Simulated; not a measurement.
Question: Md+, configuration [Rn] 5f13 6d1 (not the ground configuration). All-electron calculation, Dirac Kohn-Sham, BLYP, spin-unpolarised, spherical densities, finite nucleus; open shells fill j = l - 1/2 first; Fermi nuclear charge, rms radius 5.89 fm (estimated from 0.836 A^(1/3) + 0.57 fm). Program: a radial shooting solver on a logarithmic mesh with Libxc functionals. Some entries of the table are withheld. Estimate them.

orbital,occ.,eigenvalue (eV),<1/r> (bohr^-1),<r> (bohr)
1s1/2,2,-145780.6,146.4,0.01181
2s1/2,2,-28248.04,37.90,0.04866
2p1/2,2,-27376.09,37.99,0.03877
2p3/2,4,-21216.41,25.42,0.05030
3s1/2,2,-7337.568,13.61,0.1274
3p1/2,2,-6927.648,13.55,(1)
3p3/2,4,-5474.147,10.21,(2)
3d3/2,4,-4828.425,10.11,0.1195
3d5/2,6,-4551.343,9.510,0.1254
4s1/2,2,-1968.094,5.839,0.2746
4p1/2,2,-1775.794,5.737,(3)
4p3/2,4,-1379.461,4.593,(4)
4d3/2,4,-1075.910,4.421,0.3037
4d5/2,6,-1005.963,4.209,0.3148
4f5/2,6,(5),3.973,0.2971
4f7/2,8,(6),3.894,0.3024
5s1/2,2,(7),2.657,(8)
5p1/2,2,-376.6147,2.547,0.5724
5p3/2,4,-272.9778,2.106,0.6545
5d3/2,4,-155.6070,1.886,0.7140
5d5/2,6,-140.3415,1.799,0.7420
6s1/2,2,-66.9909,1.096,1.233
6p1/2,2,-43.1583,0.9692,1.377
6p3/2,4,-27.7135,0.7690,1.679
5f5/2,6,-12.1117,1.264,1.071
5f7/2,7,-9.9747,1.217,1.120
6d3/2,1,-5.9678,0.4251,3.054
6d5/2,0,-5.4250,0.3900,3.310

Answer: 
(1) 3p1/2 <r> (bohr): 0.1188
(2) 3p3/2 <r> (bohr): 0.1394
(3) 4p1/2 <r> (bohr): 0.2712
(4) 4p3/2 <r> (bohr): 0.3103
(5) 4f5/2 eigenvalue (eV): -605.8791
(6) 4f7/2 eigenvalue (eV): -586.3325
(7) 5s1/2 eigenvalue (eV): -456.8115
(8) 5s1/2 <r> (bohr): 0.5567

Time and hardware: the calculation behind this took 0.2 s of wall time on one thread (processor not recorded).
